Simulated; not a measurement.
The input (input.yaml):

```yaml
crystal:
  periodic: [false, false, false]
  atoms:
    - { symbol: Al, position_ang: [0.009067, 0.122599, -0.03024] }
    - { symbol: F, position_ang: [-0.039735, 0.378211, 1.636679] }
    - { symbol: Cl, position_ang: [1.861422, 0.166196, -1.018874] }
    - { symbol: Cl, position_ang: [-1.809, 0.070016, -1.083692] }
    - { symbol: P, position_ang: [0.162442, -3.086325, 1.301127] }
    - { symbol: H, position_ang: [-0.640322, -2.893603, 0.114441] }
    - { symbol: H, position_ang: [1.413342, -2.811567, 0.625898] }
    - { symbol: H, position_ang: [0.000284, -1.745127, 1.77626] }
basis:
  gaussian: { orbitals: def2-SVP }
hamiltonian:
  xc: revpbe
relax:
  f_tol: 0.03
  max_steps: 50
```

Launched with:

```bash
$ dft run input.yaml --threads 2 --pin off --max-ram 3072MiB --backend cpu --events-out ev --progress --plain --runs-dir out
```

Hardware: 2 threads of Arm Neoverse V1, on a shared host.

Question: Roughly how long does this run take, and how much memory?

Answer: 28 s, with a peak of 0.15 GiB, for 11 ionic steps.
